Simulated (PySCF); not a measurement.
Structure problem from calculated spectra and properties.

Formula: C2H8N2Si2.

| Property | Result |
| --- | --- |
| Dipole | 4.78 D [PBE0/def2-SVPD] |
| Triplet | lowest triplet excitation (Tamm–Dancoff): 5.78 eV [TDA PBE0/def2-SVPD] |
| 13C NMR | chemical shifts (computed TMS as zero) by class: 120.6 (1 C), -0.4 (1 C) ppm [GIAO PBE0/pcSseg-1] |
| 1H NMR | chemical shifts (computed TMS as zero) by class: 5.00 (2 H), 4.67 (3 H), 1.92 (2 H), -0.48 (1 H) ppm [GIAO PBE0/pcSseg-1] |
| Rotational structure | rotational constants A, B, C: 6.351, 0.954, 0.858 GHz [GFN2-xTB] |
| NMR, other nuclei | isotropic shieldings of nuclei other than C and H, by class: -30 (1 N), 266 (1 N), 380 (1 Si), 406 (1 Si) ppm [GIAO PBE0/pcSseg-1] |

Electronic properties: PySCF, gas phase, density fitting. Levels stand in brackets. Geometry: GFN2-xTB, one conformer, isolated molecule. NMR values are class means; diastereotopic atoms form classes of their own.

Question: What is the compound? Reason from the data.

Answer: Numbering: `[N:1]#[C:2][CH2:3][SiH2:4][NH:5][SiH3:6]`. Its formula, C2H8N2Si2, gives 2 degrees of unsaturation: 0 rings and 2 π bonds in the structure found. 2 carbons fall into 2 classes; from least to most shielded: nitrile carbon [C2] (120.6 ppm), sp3 carbon bound to silicon [C3] (-0.4 ppm). Hydrogen classes from least to most shielded: 2 H on an SiH2 silicon, Si4 (5.00 ppm), 3 H on an SiH3 silicon, Si6 (4.67 ppm), 2 H on an sp3 carbon bound to silicon, C3 (1.92 ppm), 1 H on a nitrogen bridging silicon atoms, N5 (-0.48 ppm). The other shieldings belong to: -30 ppm, nitrile nitrogen [N1]; 266 ppm, nitrogen bridging silicon atoms [N5]; 380 ppm, SiH2 silicon [Si4]; 406 ppm, SiH3 silicon [Si6]. The optimised geometry has point group C1 and is an asymmetric top. Structure: `[SiH2](CC#N)N[SiH3]`. Computed isomers that give other values at the same levels: `C[SiH2][Si@@H](N)C#N` (13C chemical shifts (computed TMS as zero) by class: 125.9 (1 C), -11.1 (1 C) ppm); `N#CC[SiH2][SiH2]N` (rotational constant A: 2.860 GHz; this holds for the one conformer computed); `C=C[SiH]1N[SiH2]N1` (13C chemical shifts (computed TMS as zero) by class: 145.5 (1 C), 144.1 (1 C) ppm). The assignments are read from this structure; whether some other isomer fits the data as well wasn't checked.

Conformer computed: `[N:1]#[C:2][CH2:3][SiH2:4][NH:5][SiH3:6]`: C2–C3–Si4–N5 -171°, C3–Si4–N5–Si6 -45°.

Cost: 5 timed runs behind this (inputs of 14 atoms) took 13 to 52 s of wall time each (median 33 s), on one thread of Arm Neoverse N1 or Arm Neoverse V2 (where recorded). Among them: PBE0/pcSseg-1 NMR shielding (3 runs), 13 to 35 s each; TDDFT PBE0/def2-SVPD, 52 s. This isn't a like-for-like benchmark. Some hosts were shared, so the times are rough.
